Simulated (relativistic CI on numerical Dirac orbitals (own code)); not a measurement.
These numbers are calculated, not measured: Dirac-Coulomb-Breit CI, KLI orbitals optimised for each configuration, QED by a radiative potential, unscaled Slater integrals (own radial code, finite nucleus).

Configurations in the expansion (outside the closed core 1s2): 2s2.2p6, 2s2.2p5.3s, 2s2.2p5.3p, 2s2.2p5.3d, 2s.2p6.3s, 2s2.2p5.4s, 2s2.2p5.4p, 2s2.2p4.3s2, 2s.2p6.3p, 2s2.2p5.4d, 2s2.2p5.4f, 2s2.2p4.3s.3p, 2s.2p6.3d, 2s2.2p5.5s, 2s2.2p4.3s.3d, 2s2.2p5.5p, 2s2.2p4.3p2, 2s2.2p5.5d, 2s2.2p5.5f, 2s2.2p5.5g, 2s2.2p4.3p.3d, 2s2.2p4.3d2, 2s.2p5.3s2, 2s.2p6.4s, 2s.2p5.3s.3p, 2s.2p6.4p, 2s.2p6.4d, 2s.2p6.4f, 2s.2p5.3s.3d, 2s.2p5.3p2, 2s.2p5.3p.3d, 2s.2p6.5s, 2s.2p6.5p, 2s.2p6.5d, 2s.2p6.5f, 2s.2p6.5g. Levels of other configurations are missing.

At this charge energies of transitions that change n are usually good to better than 1 %, and those within a shell (Δn = 0) to a few per cent.

Outline of the computed level scheme of Lv CVII. Lowest level of each configuration: 2s2.2p6 1S_0 at 0.0 eV; 2s2.2p5.3s 3P°_2 at 19214.9 eV; 2s2.2p5.3p 3D_2 at 19491.6 eV; 2s2.2p5.3d 3P°_0 at 23608.3 eV; 2s2.2p5.4s 3P°_2 at 29943.7 eV; 2s2.2p5.4p 3D_2 at 30052.9 eV; 2s2.2p5.4d 3P°_0 at 31719.0 eV; 2s2.2p5.4f 3G_4 at 32060.1 eV.

Some strong electric-dipole decays among the lowest 45 levels: 2s2.2p5.3d 1P°_1 → 2s2.2p6 1S_0 (1.8e+16 s⁻¹); 2s2.2p5.4d 1P°_1 → 2s2.2p6 1S_0 (6.2e+15 s⁻¹); 2s2.2p5.4f 3G_4 → 2s2.2p5.3d 3F°_3 (1.8e+15 s⁻¹); 2s2.2p5.4f 3G_5 → 2s2.2p5.3d 3F°_4 (1.8e+15 s⁻¹); 2s2.2p5.3s 1P°_1 → 2s2.2p6 1S_0 (1.7e+15 s⁻¹); 2s2.2p5.4f 3F_4 → 2s2.2p5.3d 3D°_3 (1.6e+15 s⁻¹); 2s2.2p5.3d 3P°_1 → 2s2.2p6 1S_0 (1.5e+15 s⁻¹); 2s2.2p5.4f 1F_3 → 2s2.2p5.3d 1D°_2 (1.5e+15 s⁻¹).

LS names give the leading component of a level, which can be under half, so a name can repeat, a term be missing and a line seem to break the LS rules.

Timing: the run behind this took 3.6 s of wall time on one thread (processor not recorded).
